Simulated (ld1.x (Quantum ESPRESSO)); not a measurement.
## PBE TM dataset for At (Z = 85), scalar-relativistic all-electron reference.

| Item | Value |
| --- | --- |
| Element | At |
| Generator | ld1.x (Quantum ESPRESSO) 7.5 |
| Type | norm-conserving Troullier–Martins (Kleinman–Bylander form) |
| Functional | PBE |
| Relativity | scalar-relativistic |
| Frozen core | [Xe] 4f14 |
| Valence charge | 17 |
| Reference configuration | 5d10 6s2 6p3 (charge +2) |
| Partial waves | 6p (bound): rc 2.20 bohr; 5d (bound): rc 1.65 bohr; 6s (bound): rc 1.65 bohr |
| Local potential | the s channel |
| Core correction | Bessel-smoothed model core, default radius (core density twice the valence density) |

Poles of the logarithmic derivatives, all-electron (AE) and pseudo (PS). s: poles at -1.5 (AE) and -1.5 (PS) Ry. p: poles at 0.6 (AE) and 0.5 (PS) Ry. d: poles at -4.2, 3.9 (AE) and -4.2, 5.0 (PS) Ry. Test radius 2.40 bohr.

- Cutoffs needed: 70 Ry and 110 Ry (the cutoffs (Ry, on a coarse ladder) from which the occupation-weighted sum of valence levels, in a spherical-Bessel basis at the reference potential, stays within 10 and 1 mRy of its value at 400 Ry)
- Ghost test: no extra level below or beside the all-electron valence levels (p, d, s, f tested) (spherical-Bessel basis up to 400 Ry, 20 bohr box)
- Largest excitation error: -445 meV (all-electron minus pseudo) for 5d9 6s2 6p6, out of 7 test configurations

The calculation behind this took 1.8 s of wall time on one thread (processor not recorded).
